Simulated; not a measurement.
A structure relaxed at PBE-D4/def2-SVP, charge 0, triplet:

Cartesian coordinates in Å:
```
C -2.054 -1.403 1.765
C -3.363 -2.155 1.706
C -1.664 -0.740 2.938
C -0.378 -0.141 3.116
C 0.046 0.221 4.523
C -1.098 0.201 -2.576
C -1.177 -0.303 -3.999
C -1.813 1.353 -2.188
C -1.824 1.885 -0.874
C -2.679 3.099 -0.582
C 2.530 -1.799 -0.667
C 3.107 -3.188 -0.826
C 3.220 -0.679 -1.185
C 2.814 0.657 -0.960
C 3.721 1.784 -1.408
N 0.451 0.044 2.101
N -1.115 1.352 0.123
N 1.669 0.968 -0.353
O -1.343 -1.453 0.687
O -0.352 -0.490 -1.788
O 1.433 -1.721 -0.013
V 0.095 -0.242 0.112
H -3.940 -2.088 2.647
H -3.977 -1.759 0.870
H -3.166 -3.222 1.474
H -2.324 -0.805 3.814
H -0.783 0.704 5.078
H 0.916 0.907 4.525
H 0.325 -0.692 5.091
H 1.379 0.382 2.387
H -1.815 0.330 -4.645
H -0.156 -0.354 -4.431
H -1.573 -1.340 -4.003
H -2.421 1.860 -2.949
H -3.237 3.443 -1.473
H -2.053 3.942 -0.219
H -3.413 2.872 0.221
H -1.250 1.838 1.020
H 4.082 -3.192 -1.348
H 3.223 -3.657 0.172
H 2.390 -3.819 -1.390
H 4.175 -0.849 -1.700
H 4.628 1.413 -1.921
H 4.041 2.395 -0.538
H 3.180 2.462 -2.102
H 1.540 1.981 -0.233
```

(1) Give its formula, name or SMILES.

(2) Summarise the bond lengths by kind (pairs closer than 1.2 times the sum of covalent radii, bridged metal pairs left out).

Answers

(1) fac-V(acnac)3 (C15H24N3O3V).

(2) 12 × C–C 1.40 to 1.51 Å; 3 × N–V 2.00 to 2.04 Å; 3 × C–O 1.28 to 1.29 Å; 3 × O–V 1.97 to 2.00 Å; 3 × C–N 1.32 to 1.34 Å; 21 × C–H 1.10 to 1.11 Å; 3 × H–N 1.03 Å. The metal has 6 neighbours: N 2.04 Å, N 2.00 Å, N 2.04 Å, O 1.97 Å, O 1.97 Å, O 2.00 Å.

Single mean-field runs in def2-SVP are fitted with def2-universal-jkfit. Another isomer (triplet) lies 0.11 eV lower at PBE0-D4/def2-TZVP; other spin states weren't run for this one.

Run time: the PBE-D4/def2-SVP relaxation behind this (46 atoms in its input) took 1.7 min of wall time on one NVIDIA H100 GPU, with 2 threads of AMD EPYC 7R13. Launch command: `dft run in.yaml --threads 2 --pin off --events-out ev --progress --plain --max-ram 20480MiB --backend cuda --devices 0, --max-vram 18GiB`. The host and GPU were shared, so the time is rough. The program was a development build.
